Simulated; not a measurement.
Reaction (ligand exchange at a Ge–C bond): `O=[C](O)[GeH3]` + HCl → `[Cl][GeH3]` + `O=CO`

Gas-phase electronic energies from the program, PBE0-D4/def2-TZVP geometries. CBS: MP2 limit from def2 TZ/QZ plus the TZ coupled-cluster correction, frozen cores. This one scheme is used for every species. DFT in def2-TZVPP. For Ge outer-core shells are correlated without core-valence functions, which leaves a few kJ/mol of doubt a bond. Scalar relativity is left out up to krypton. One conformer a species, not always the lowest.

`O=[C](O)[GeH3]`:

```xyz
8

O    -0.876    0.521   -1.631
C    -0.602   -0.054   -0.616
O    -1.318   -1.094   -0.150
Ge    0.935    0.389    0.581
H    -2.042   -1.247   -0.779
H     0.387    0.767    1.962
H     1.840   -0.844    0.696
H     1.675    1.562   -0.062
```

HCl:

Z-matrix (Å, degrees):
```
Cl
H 1 1.279
```

`[Cl][GeH3]`:

```xyz
5

Cl    0.944   -0.167   -1.749
Ge   -0.076    0.013    0.141
H     0.613    1.139    0.919
H     0.058   -1.335    0.856
H    -1.538    0.350   -0.167
```

`O=CO`:

Cartesian coordinates in Å:
```
O -1.082 -0.473 -0.624
C -0.038 -0.413 -0.048
O 0.556 0.714 0.352
H 0.579 -1.278 0.234
H -0.015 1.450 0.087
```

CCSD(T)/CBS gives -88.6 kJ/mol.

(1) Another level gave -91.5 kJ/mol. Which?
A. BHLYP/def2-TZVPP
B. PBE-QIDH/def2-TZVPP
C. r2SCAN-D4/def2-TZVPP
D. RPA@PBE/def2-TZVPP

(2) What do rigid-rotor, harmonic-oscillator terms from PBE0-D4/def2-TZVP frequencies (298.15 K, 1 bar) make of the CCSD(T)/CBS value? (Best estimate.)

Largest T1 diagnostic among the species: 0.016.

Results:

(1) C. r2SCAN-D4 -91.5, PBE-QIDH -96.4, RPA@PBE/def2-TZVPP -84.8, BHLYP -102.5 kJ/mol.

(2) Computed: ΔZPE = +12.3 kJ/mol, ΔH = -79.7 kJ/mol, ΔS = -6 J/(mol·K), ΔG = -78.1 kJ/mol. Modes under 50 cm⁻¹ make the entropy rough.

From BLYP to BHLYP (50 % exact exchange), in def2-TZVPP and without D4, ΔE moves by −12.8 kJ/mol. The D4 term adds +3.1 kJ/mol with B3LYP and +1.7 kJ/mol with PBE0; it sums over pairs of atoms, weighted by their polarisabilities, and B3LYP, whose exchange is more repulsive, gets the larger term. In def2-TZVPP, CCSD(T) changes the Hartree–Fock value by +28.0 kJ/mol (the triples alone add +3.3 kJ/mol) and MP2 changes it by +24.1 kJ/mol.

B3LYP here is the variant with VWN-RPA as its local correlation; programs differ in this.

CCSD(T)/CBS has its own doubt, a few kJ/mol and more with outer-core shells, so smaller differences from it don't rank the levels.

Wall times of runs on species here (2 to 8 atoms): PBE0-D4/def2-TZVPP single point (4 runs), 0.2 to 3.3 s each; r2SCAN-D4/def2-TZVPP single point (4 runs), 0.6 to 6 s each; CCSD(T)/def2-TZVPP single point (4 runs), 0.25 s to 2.1 min each; PBE0-D4/def2-TZVP relaxation (4 runs), 0.65 s to 2.2 min each; PBE0-D4/def2-TZVP vibrational analysis (4 runs), 1.5 s to 2.2 min each. They ran on 2 threads of AMD EPYC or Arm Neoverse V1 (where recorded). Some hosts were shared, so the times are rough. The program was a development build.
